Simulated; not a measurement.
A made-up structure of CHBFSi, doublet:

```
atom    x (Å)    y (Å)    z (Å)
  B1  -0.4783   0.6679  -0.2830
 Si2  -0.2036  -1.1715  -1.4664
  C3   0.4485  -0.6167   0.2742
  F4   1.1930  -0.7632   1.5405
  H5  -0.9596   1.8834  -0.0652
```

It is relaxed with PBE-D4/def2-SVP and then PBE0-D4/def2-TZVP. Atoms count as bonded within 1.22 times the sum of their covalent radii (H–H: 0.88 Å). The end point is not checked to be a true minimum.

Problem. Does its bonding change? (Judge from chemistry; the calculation decides.)

Solution. Computed: No: no bond forms or breaks.

Where it ends: The first stage lowers the energy by 1.25 eV in 8 steps. It ends as CHBFSi ([F][C]1[BH][Si]1):
B1  (-0.427, 0.596, -0.253)
Si2  (-0.182, -1.046, -1.309)
C3  (0.400, -0.551, 0.245)
F4  (1.065, -0.681, 1.375)
H5  (-0.857, 1.681, -0.058)
(Å)

Labels in which every atom is bracketed show which atoms are joined, not bond orders.

For scale, one of the runs: PBE0-D4/def2-TZVP relaxation, 136 basis functions, launched by `dft run in.yaml --threads 2 --pin off --events-out ev --progress --plain --max-ram 4352MiB`. The run took about 22 s on 2 CPU threads of an Intel Xeon (shared host).
